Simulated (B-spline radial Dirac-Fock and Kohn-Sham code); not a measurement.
## Photoionisation of nobelium ions at Mo Kα (17479.3 eV)

The computed values come from an atomic code on a B-spline grid: the independent-particle Dirac-Slater model, thresholds from Dirac-Fock. Cross sections in kb; a dash marks an empty subshell or a threshold above the photon energy.

```tsv
ion	configuration	total	3d3/2	4p1/2	5d5/2	6p3/2	7s
No	[Rn] 5f14 7s2	24.69	3.20	0.939	0.207	0.0534	0.00359
No²⁺	[Rn] 5f14	24.68	3.20	0.939	0.206	0.0550	–
No⁷⁺	[Rn] 5f9	24.71	3.20	0.935	0.214	0.0808	–
```
